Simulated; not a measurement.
C₄H₉NSi, SMILES C1[SiH2]CC1=NC.

Geometry: ωB97X-D3(BJ)/def2-SVP. The structure was generated by enumeration, and PubChem lists no compound with its InChIKey, so it may never have been made.

Two levels are set side by side: PBE/def2-SVPD and CAM-B3LYP/def2-SVPD. Energy differences of separate SCF runs at the same geometry; the states with an electron removed or added have multiplicity 2 and 2. Differences are taken from unrounded values.

```csv
quantity,CAM-B3LYP,PBE,PBE minus CAM-B3LYP
vertical ionisation energy (eV),8.92,8.67,-0.25
vertical singlet–triplet gap (eV),4.32,4.17,-0.15
```
